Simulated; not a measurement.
Question: Ionisation of the berkelium ion Bk20+, [Xe] 4f14 5d9, to [Xe] 4f14 5d8 as the strength of local exchange is varied. Method: scalar-relativistic Kohn-Sham, Slater X-alpha exchange (alpha = 2/3 is LDA exchange), no correlation, spin-polarised, spherical densities, finite nucleus; open shells are filled with parallel spins first (spin-orbit coupling, left out, can overturn this in heavy ions); Fermi nuclear charge, rms radius 5.82 fm (estimated from 0.836 A^(1/3) + 0.57 fm); computed with a radial shooting solver on a logarithmic mesh with Libxc functionals.

alpha  E(Bk20+) (hartree)  exchange (hartree)  IE (eV)  -e of the level emptied (eV)  <r> of it (bohr)
0.641         -31876.3733           -459.2777   529.94                   515.32 (5d)            0.7290
0.75          -31955.2843           -538.5784   536.93                   522.35 (5d)            0.7245
0.925         -32082.3465           -666.6272   548.27                   533.74 (5d)            0.7174
0.945         -32096.8970           -681.3188   549.58                   535.05 (5d)            0.7166
0.987         -32127.4724           -712.2093   552.33                   537.81 (5d)            0.7149
1.034         -32161.7188           -746.8389   555.41                   540.91 (5d)            0.7130
x             -31895.1800           -478.1617   531.60                   516.99 (5d)            0.7279

Which alpha was used in the last row?

Answer: alpha = 0.667. NIST Atomic Spectra Database: 526 +/- 4 eV (theoretical). The central value is not met in this range of alpha. Open shells are spherical and high-spin; term and fine-structure splittings are not resolved. Spin-orbit splitting is averaged out at the scalar-relativistic level.

Timing: 14 timed runs behind this took 0.27 s of wall time each, on one thread (processor not recorded).
